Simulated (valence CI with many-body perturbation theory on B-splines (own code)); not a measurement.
# E1 transitions of Bh3+

Method: relativistic CI+MBPT: four valence electrons over a frozen Dirac-Fock core [Rn] 5f14, radial functions for each j: 7 s, 7 p, 8 d, 6 f, 4 g, 1 h, with the one-electron correlation potential Σ1, the two-electron term Σ2, the three-electron term Σ3, Breit, model QED; selected CI, second order for the rest (own B-spline code, finite nucleus).

No measured spectrum was set against this ion. As an estimate, terms of the open shell hold to 2 to 4 % of their energy, and close levels can change places; different configurations can be misplaced against each other by 1,000 to 8,000 cm⁻¹. Among the levels kept, up to 340 cm⁻¹ of a level comes from second order outside the variational space, and about a tenth of that is noise between levels of different J, which matters for small intervals.

Lines 101 to 150 of 561 in falling wavelength, among levels below 142537 cm⁻¹, chosen from the strongest by gf and those to the six lowest levels. Wavelengths and rates use the calculated energies, so an error of 2000 cm⁻¹ moves a line at 1359 Å by 2.7 % and its rate by three times that or more. Electric multipoles are in the length gauge, E1 and E2 with the static RPA response of the core. Weak lines are less certain than strong ones. Lines between different terms over intervals too small for the method are left out, as are lines whose strength nearly cancels. Where a level lies close to another of its J and parity, the split of strength between their lines is uncertain. The highest levels of a list are the least certain.

Levels are named by their leading jj configuration (3d3/2^4 stands for four electrons in 3d with j = 3/2), which in mixed levels can hold well under half, so a name can repeat and another be missing. Letters in brackets count levels of one name in rising energy.

| λ vac (Å) | Upper | Lower | A (s⁻¹) | S (a.u.) |
| --- | --- | --- | --- | --- |
| 1359 | (6d3/2^2 6d5/2 7p1/2) J=2 [b] | (6d3/2^3 7s) J=2 | 5.02e+07 | 3.11e-01 |
| 1356 | (6d3/2 6d5/2 7s 7p1/2) J=4 [a] | (6d3/2^2 6d5/2 7s) J=4 [a] | 2.11e+08 | 2.34e+00 |
| 1353 | (6d3/2 6d5/2 7s 7p1/2) J=2 [c] | (6d3/2^2 6d5/2 7s) J=3 [b] | 2.00e+08 | 1.22e+00 |
| 1350 | (6d3/2^2 6d5/2 7p3/2) J=5 [b] | (6d3/2 6d5/2^2 7s) J=6 | 2.06e+08 | 2.75e+00 |
| 1350 | (6d3/2^2 7s 7p1/2) J=2 [b] | (6d3/2^3 6d5/2) J=2 | 4.69e+07 | 2.85e-01 |
| 1347 | (6d3/2 6d5/2^2 7p1/2) J=3 [b] | (6d3/2^2 6d5/2 7s) J=2 [b] | 1.38e+08 | 1.17e+00 |
| 1347 | (6d3/2^2 6d5/2 7p1/2) J=0 | (6d3/2^3 7s) J=1 | 1.97e+08 | 2.37e-01 |
| 1343 | (6d3/2 6d5/2 7s 7p1/2) J=3 [a] | (6d3/2^2 6d5/2 7s) J=3 [a] | 1.46e+08 | 1.22e+00 |
| 1342 | (6d3/2 6d5/2^2 7p1/2) J=6 | (6d3/2^2 6d5/2^2) J=6 | 4.24e+08 | 6.58e+00 |
| 1340 | (6d3/2^2 6d5/2 7p1/2) J=2 [b] | (6d3/2^3 6d5/2) J=1 | 9.53e+07 | 5.66e-01 |
| 1339 | (6d3/2 6d5/2 7s 7p1/2) J=4 [c] | (6d3/2 6d5/2^2 7s) J=3 [c] | 7.35e+07 | 7.84e-01 |
| 1337 | (6d3/2^3 7p3/2) J=3 | (6d3/2^2 6d5/2^2) J=3 [b] | 1.39e+08 | 1.15e+00 |
| 1336 | (6d3/2^2 6d5/2 7p3/2) J=5 [d] | (6d3/2 6d5/2^3) J=6 | 8.84e+07 | 1.14e+00 |
| 1330 | (6d3/2 6d5/2^2 7p1/2) J=2 [f] | (6d3/2^2 6d5/2^2) J=2 [e] | 1.32e+08 | 7.68e-01 |
| 1324 | (6d3/2 6d5/2^2 7p1/2) J=3 [a] | (6d3/2^2 6d5/2^2) J=2 [a] | 3.02e+08 | 2.42e+00 |
| 1323 | (6d3/2^2 7s 7p3/2) J=1 [b] | (6d3/2^2 6d5/2^2) J=1 | 2.17e+08 | 7.44e-01 |
| 1321 | (6d3/2^2 6d5/2 7p3/2) J=4 [a] | (6d3/2 6d5/2^2 7s) J=5 [a] | 2.12e+08 | 2.17e+00 |
| 1320 | (6d3/2 6d5/2^2 7p3/2) J=5 [b] | (6d5/2^3 7s) J=5 | 1.37e+08 | 1.71e+00 |
| 1319 | (6d3/2^2 7s 7p1/2) J=1 [a] | (6d3/2^3 7s) J=2 | 1.38e+08 | 4.69e-01 |
| 1318 | (6d3/2 6d5/2 7s 7p1/2) J=3 [a] | (6d3/2^3 6d5/2) J=3 | 8.30e+07 | 6.56e-01 |
| 1316 | (6d3/2^2 6d5/2 7p1/2) J=1 [b] | (6d3/2^3 6d5/2) J=2 | 1.60e+08 | 5.38e-01 |
| 1314 | (6d3/2 6d5/2 7s 7p1/2) J=2 [d] | (6d3/2 6d5/2^2 7s) J=1 [a] | 1.93e+08 | 1.08e+00 |
| 1312 | (6d3/2^2 6d5/2 7p3/2) J=4 [a] | (6d3/2^2 6d5/2^2) J=4 [b] | 1.45e+08 | 1.46e+00 |
| 1312 | (6d5/2^3 7p1/2) J=4 | (6d3/2 6d5/2^2 7s) J=4 [c] | 2.64e+08 | 2.65e+00 |
| 1312 | (6d3/2 6d5/2 7s 7p1/2) J=3 [b] | (6d3/2^2 6d5/2^2) J=3 [a] | 1.11e+08 | 8.66e-01 |
| 1311 | (6d5/2^3 7p1/2) J=4 | (6d3/2 6d5/2^3) J=5 | 1.83e+08 | 1.83e+00 |
| 1309 | (6d3/2 6d5/2^2 7p1/2) J=4 [b] | (6d3/2^2 6d5/2^2) J=4 [a] | 2.95e+08 | 2.94e+00 |
| 1308 | (6d3/2 6d5/2^2 7p1/2) J=5 [b] | (6d3/2^2 6d5/2^2) J=6 | 8.77e+07 | 1.07e+00 |
| 1308 | (6d3/2 6d5/2 7s 7p1/2) J=2 [a] | (6d3/2^2 6d5/2 7s) J=3 [a] | 2.01e+08 | 1.11e+00 |
| 1305 | (6d3/2 6d5/2^2 7p1/2) J=4 [b] | (6d3/2^2 6d5/2 7s) J=5 | 7.99e+07 | 7.88e-01 |
| 1301 | (6d3/2^2 6d5/2 7p1/2) J=2 [b] | (6d3/2^3 7s) J=1 | 1.65e+08 | 8.95e-01 |
| 1295 | (6d3/2^2 6d5/2 7p3/2) J=5 [d] | (6d3/2 6d5/2^3) J=5 | 6.86e+07 | 8.09e-01 |
| 1295 | (6d3/2 6d5/2^2 7p1/2) J=3 [b] | (6d3/2^2 6d5/2^2) J=3 [b] | 1.20e+08 | 9.01e-01 |
| 1294 | (6d5/2^2 7s 7p1/2) J=4 | (6d3/2 6d5/2^2 7s) J=5 [b] | 2.15e+08 | 2.07e+00 |
| 1293 | (6d5/2^2 7s 7p1/2) J=3 [a] | (6d3/2 6d5/2^2 7s) J=4 [b] | 9.76e+07 | 7.30e-01 |
| 1292 | (6d3/2 6d5/2^2 7p1/2) J=4 [c] | (6d3/2^2 6d5/2^2) J=4 [a] | 3.10e+08 | 2.97e+00 |
| 1286 | (6d3/2 6d5/2^2 7p3/2) J=4 [b] | (6d3/2^2 6d5/2^2) J=4 [c] | 1.17e+08 | 1.10e+00 |
| 1284 | (6d3/2 6d5/2 7s 7p1/2) J=2 [a] | (6d3/2^3 6d5/2) J=3 | 9.05e+07 | 4.72e-01 |
| 1282 | (6d3/2 6d5/2 7s 7p1/2) J=4 [c] | (6d3/2 6d5/2^3) J=4 [a] | 2.38e+08 | 2.23e+00 |
| 1281 | (6d3/2 6d5/2^2 7p3/2) J=3 [c] | (6d3/2^2 6d5/2^2) J=4 [c] | 1.94e+08 | 1.41e+00 |
| 1280 | (6d3/2^2 6d5/2 7p1/2) J=3 [b] | (6d3/2^3 7s) J=2 | 2.40e+08 | 1.74e+00 |
| 1279 | (6d3/2^2 6d5/2 7p3/2) J=4 [a] | (6d3/2 6d5/2^2 7s) J=3 [a] | 8.08e+07 | 7.51e-01 |
| 1277 | (6d3/2 6d5/2^2 7p1/2) J=3 [b] | (6d3/2^2 6d5/2^2) J=2 [b] | 1.27e+08 | 9.13e-01 |
| 1277 | (6d3/2 6d5/2 7s 7p1/2) J=2 [c] | (6d3/2^2 6d5/2^2) J=2 [b] | 2.37e+08 | 1.22e+00 |
| 1275 | (6d3/2 6d5/2 7s 7p1/2) J=5 | (6d3/2^2 6d5/2 7s) J=5 | 4.44e+08 | 5.00e+00 |
| 1274 | (6d3/2 6d5/2 7s 7p1/2) J=3 [b] | (6d3/2^2 6d5/2 7s) J=4 [a] | 1.16e+08 | 8.31e-01 |
| 1271 | (6d3/2^3 7p3/2) J=1 [b] | (6d3/2^2 7s^2) J=2 | 2.96e+08 | 9.02e-01 |
| 1271 | (6d3/2^2 7s 7p1/2) J=2 [b] | (6d3/2^3 7s) J=2 | 7.53e+08 | 3.82e+00 |
| 1269 | (6d3/2 6d5/2 7s 7p1/2) J=4 [b] | (6d3/2^2 6d5/2 7s) J=4 [b] | 2.44e+08 | 2.22e+00 |
| 1268 | (6d3/2 6d5/2^2 7p1/2) J=3 [b] | (6d3/2^2 6d5/2 7s) J=4 [b] | 1.27e+08 | 8.94e-01 |

Timing: the run behind this needed 5.8 min of wall time on one thread of Intel Xeon Platinum 8488C (Sapphire Rapids). The host was shared with other jobs, which can slow a run.
